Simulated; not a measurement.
fac-W(CS)3(CO)3 (WC6S3O3). Charge 0, multiplicity 1. Geometry PBE-D4/def2-SVP, basis def2-TZVP.

```csv
run,HOMO (eV),LUMO (eV)
A,-6.15,-3.31
B,-6.72,-2.62
C,-6.43,-3.03
D,-5.99,-3.35
```

In the def2 sets W takes a core potential; there is no spin–orbit coupling.

Question: The runs used PBE, PBE0, r2SCAN, r2SCANh. Estimate which is which.

Answer: A r2SCAN (0 % exact exchange); B PBE0 (25 % exact exchange); C r2SCANh (10 % exact exchange); D PBE (0 % exact exchange). Exact exchange lowers occupied and raises empty levels; among semilocal functionals meta-GGAs tend to open the gap a little, and such runs are hard to tell apart. The gap grows from 2.64 eV (PBE) to 4.10 eV (PBE0).

Time and hardware: 4 timed runs behind this (inputs of 13 atoms) needed 11 to 33 s of wall time each, on 4 threads of Arm Neoverse V2. The hosts were shared with other jobs. The program was a development build.
